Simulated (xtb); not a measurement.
xtb input:

```bash
xtb mol.xyz --gfnff --opt tight --chrg 1 --uhf 0
```
mol.xyz:
```
5

N     -0.00000000    -0.00000000    -2.37005482
N     -0.00000000    -0.00000000    -1.28238829
H      0.00000000     0.00000000     0.00000000
N      0.00000000     0.00000000     1.28238829
N      0.00000000     0.00000000     2.37005482
```

Task: Predict the final energy.

Result: 0.89536 Eh (GFN-FF).

It need not be the lowest isomer of its formula.
